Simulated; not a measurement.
The numbers below are computed, except where a source is named.
Be+, 3 electrons, occupied as [He] 2s1. Code: a radial shooting solver on a logarithmic mesh with Libxc functionals. Model: Dirac Kohn-Sham, OLYP, spin-unpolarised, spherical densities, point nucleus.

Radial electron density D(r) = 4 pi r^2 rho(r):

r (bohr)  D(r) (e/bohr)
0.021            0.1660
0.02586          0.2420
0.03158          0.3449
0.03889          0.4931
0.0475           0.6867
0.05848          0.9538
0.07142           1.284
0.08794           1.708
0.1083            2.206
0.1322            2.727
0.1628            3.259
0.1989            3.681
0.2448            3.926
0.3015            3.878
0.3682            3.512
0.4533            2.838
0.5537            2.042
0.6817            1.262
0.8394           0.7033
1.025            0.4354
1.262            0.3838
1.542            0.4447
1.898            0.4835
2.318            0.4210
2.854            0.2786
3.514            0.1403
4.293           0.05469
5.285           0.01390
6.455          0.002275
7.948         0.0001876

D(r) has 2 maxima, at r = 0.263, 1.87 bohr, and minima at 1.20 bohr, inside which lie 2.07 electrons.

The calculation behind this needed 0.04 s (wall time) on one thread (processor not recorded).
